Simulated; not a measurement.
Breaking the Si1–H2 bond in CH4OSi (SMILES CO[SiH]) (multiplicity 1 held, fragments rigid). Energies count from the point at 1.549 Å.
Geometry at that point (charge 0, multiplicity 1):
```xyz
7

Si    -0.408    -0.679     0.918
H     -1.310    -1.188    -0.234
O      0.451     0.419     0.047
C      0.383     0.782    -1.326
H      0.153     1.846    -1.401
H      1.353     0.599    -1.790
H     -0.386     0.203    -1.843
```

R- and RO- levels are restricted; in cc, def2 and unpolarised 6-31G sets they are followed outwards from rest. Active spaces are followed from a long bond inwards. Curves can end on different states.

Correlated levels freeze the cores.

Codes used: the program with Gaussian orbitals.

R-PBE/cc-pV(T+d)Z gives 91.77 kcal/mol for the energy at R = 4.958 Å.

Task: Predict the shift from PBE, with its sign, for: R-r2SCAN/cc-pV(T+d)Z, R-wB97X-V/cc-pV(T+d)Z, R-MP2/cc-pV(T+d)Z, R-CCSD(T)/cc-pV(T+d)Z, SC-NEVPT2 on CASSCF(2,2)/cc-pV(T+d)Z, FIC-MRCISD+Q on CASSCF(2,2)/cc-pV(T+d)Z.

Result: R-r2SCAN/cc-pV(T+d)Z 7.17; R-wB97X-V/cc-pV(T+d)Z 35.36; R-MP2/cc-pV(T+d)Z 20.25; R-CCSD(T)/cc-pV(T+d)Z -45.58; SC-NEVPT2 on CASSCF(2,2)/cc-pV(T+d)Z -19.71; FIC-MRCISD+Q on CASSCF(2,2)/cc-pV(T+d)Z -14.49 kcal/mol. 3 of 6 lie above PBE; the widest gap is to R-CCSD(T)/cc-pV(T+d)Z. At this long bond restricted CCSD(T) falls far below both multireference levels, which is a failure of the method on a closed-shell reference and not the bond's true energy.

Doubts at one or more of the structures used: a restricted determinant that unrestricted orbitals would lower (R-PBE/cc-pV(T+d)Z, R-r2SCAN/cc-pV(T+d)Z, R-wB97X-V/cc-pV(T+d)Z, R-MP2/cc-pV(T+d)Z, R-CCSD(T)/cc-pV(T+d)Z); other coupled-cluster roots lie near (R-CCSD(T)/cc-pV(T+d)Z); T1 above 0.05 (R-CCSD(T)/cc-pV(T+d)Z).
